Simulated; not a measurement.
All-electron atom: the dubnium ion Db+ in [Rn] 5f14 7s2 7p2 (not the ground configuration). All-electron calculation, scalar-relativistic Kohn-Sham, PBE, spin-polarised, spherical densities, finite nucleus; open shells are filled with parallel spins first (spin-orbit coupling, left out, can overturn this in heavy ions); Fermi nuclear charge, rms radius 5.96 fm (estimated from 0.836 A^(1/3) + 0.57 fm). Program: a radial shooting solver on a logarithmic mesh with Libxc functionals.

Local quantities along the radius. ELF = 1/(1 + alpha^2) is the electron localisation function; alpha = (tau - tau_W)/tau_unif compares the Pauli kinetic energy density with that of the uniform gas (summed over spins); 4 pi r^2 rho is in e/bohr; r v_xc is r times the local exchange-correlation potential of spin up (hartree bohr); s = |grad rho|/(2 (3 pi^2)^(1/3) rho^(4/3)) is the reduced gradient. tau is taken from the large components.

r (bohr),ELF,alpha,4 pi r^2 rho,r v_xc,s
0.001061,1.000,0.01973,49.03,-0.2038,0.9321
0.001245,1.000,0.02229,58.02,-0.2194,0.8748
0.001473,0.999,0.02569,68.69,-0.2379,0.8244
0.001729,0.999,0.02985,79.96,-0.2576,0.7853
0.002029,0.999,0.03528,92.14,-0.2792,0.7543
0.002381,0.998,0.04251,105.0,-0.3024,0.7312
0.002794,0.997,0.05235,118.0,-0.3271,0.7158
0.003279,0.996,0.06610,130.6,-0.3527,0.7079
0.003848,0.993,0.08582,141.9,-0.3787,0.7075
0.004515,0.987,0.1149,151.2,-0.4044,0.7143
0.005299,0.975,0.1591,157.4,-0.4289,0.7276
0.006218,0.951,0.2279,159.9,-0.4512,0.7457
0.007297,0.898,0.3363,158.4,-0.4706,0.7647
0.008563,0.796,0.5056,153.4,-0.4867,0.7761
0.01013,0.628,0.7693,145.9,-0.5003,0.7639
0.01189,0.460,1.083,139.3,-0.5111,0.7087
0.01395,0.355,1.347,136.7,-0.5233,0.5998
0.01637,0.340,1.395,141.1,-0.5490,0.4597
0.01921,0.412,1.195,154.1,-0.6031,0.3421
0.02254,0.547,0.9103,174.1,-0.6803,0.2871
0.02646,0.676,0.6925,196.0,-0.7606,0.2940
0.03105,0.744,0.5860,211.8,-0.8280,0.3412
0.03643,0.738,0.5953,214.5,-0.8731,0.4067
0.04275,0.645,0.7426,202.6,-0.8917,0.4647
0.05017,0.476,1.048,183.4,-0.8896,0.4705
0.05888,0.356,1.344,170.9,-0.8921,0.3788
0.0691,0.386,1.261,175.8,-0.9558,0.2443
0.08174,0.550,0.9039,196.5,-1.092,0.1957
0.09592,0.679,0.6870,211.9,-1.204,0.2523
0.1126,0.682,0.6835,203.8,-1.249,0.3526
0.1321,0.531,0.9392,173.5,-1.221,0.4279
0.155,0.348,1.367,145.4,-1.169,0.3670
0.1819,0.374,1.293,142.0,-1.237,0.1997
0.2135,0.578,0.8545,156.9,-1.412,0.1675
0.2505,0.703,0.6500,159.7,-1.524,0.2704
0.294,0.665,0.7092,133.1,-1.499,0.4208
0.345,0.457,1.089,92.73,-1.362,0.5326
0.4048,0.291,1.560,66.15,-1.233,0.4278
0.4751,0.411,1.197,60.57,-1.323,0.2349
0.5575,0.609,0.8017,61.58,-1.456,0.2450
0.6595,0.628,0.7702,55.68,-1.494,0.3493
0.7739,0.549,0.9070,44.10,-1.446,0.4338
0.9082,0.486,1.028,32.66,-1.380,0.4803
1.066,0.489,1.022,23.65,-1.325,0.5269
1.251,0.509,0.9817,16.32,-1.253,0.6302
1.468,0.462,1.079,10.21,-1.131,0.8064
1.722,0.307,1.503,5.769,-0.9754,1.003
2.021,0.165,2.248,3.262,-0.8399,1.035
2.372,0.186,2.090,2.206,-0.7946,0.8026
2.784,0.455,1.093,1.797,-0.9265,0.6804
3.267,0.721,0.6220,1.454,-0.9833,0.8257
3.833,0.762,0.5596,1.013,-0.9346,1.168
4.535,0.663,0.7131,0.5510,-0.7529,1.765
5.321,0.457,1.090,0.2442,-0.5921,2.685
6.245,0.211,1.935,0.08570,-0.5221,4.319
7.328,0.056,4.100,0.02290,-0.4465,7.662
8.6,0.008,10.94,0.004342,-0.3063,15.29
10.09,0.001,38.49,0.0005492,-0.1686,34.61

On this mesh the ELF has minima near r = 0.016, 0.059, 0.16, 0.40, 0.91, 2.0 bohr, which separate the shells, and maxima near 0.031 (0.74), 0.11 (0.68), 0.25 (0.70), 0.66 (0.63), 1.3 (0.51), 3.8 (0.76).

Run time: the calculation behind this took 0.45 s of wall time on one thread of Intel Xeon Platinum 8488C. The host was shared, so the time is rough.
